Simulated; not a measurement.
Relaxations of different proposals for one formula. [CH2N]+, drawn as C#[NH+]. Multiplicity 1 throughout.

Atoms are numbered as in this geometry, which each start damages in one way:

```xyz
4

C      0.5502    -0.0406     0.0159
N     -0.5802     0.0417    -0.0168
H      1.6243    -0.1007     0.0522
H     -1.5943     0.0995    -0.0513
```
Charge +1, spin multiplicity 1.

Calculation: PBE/def2-TZVP, restricted.

```
                                          start  first stationary point  final structure  point group  ΔE (kcal/mol)
-  --------------------------------------------  ----------------------  ---------------  -----------  -------------
A  every atom displaced at random, sigma 0.10 A                 minimum       same bonds          C∞v            0.0
B                all coordinates scaled by 1.25                 minimum       same bonds          C∞v            0.0
C  every atom displaced at random, sigma 0.20 A                 minimum       same bonds          C∞v            0.0
D                 bond C1-N2 stretched by 0.9 A                 minimum       same bonds          C∞v            0.0
E              positions of C1 and N2 exchanged                 minimum       same bonds          C∞v            0.0
F                all coordinates scaled by 0.88                 minimum       same bonds          C∞v            0.0
G                 bond C1-H3 stretched by 0.9 A                 minimum       same bonds          C∞v            0.0
H  every atom displaced at random, sigma 0.30 A                 minimum       same bonds          C∞v            0.0
```

ΔE is the electronic energy of the final structure above the lowest one found. Bonds are judged by distance (1.2 times the sum of covalent radii, 1.32 for bridging hydrogen, 1.5 where pieces are held stiffly; atoms across a flat four-ring of two O, N, S or halogen bridges, and doubly bridged s-block atoms, are not joined). A few starts can't show that the lowest structure is among them.
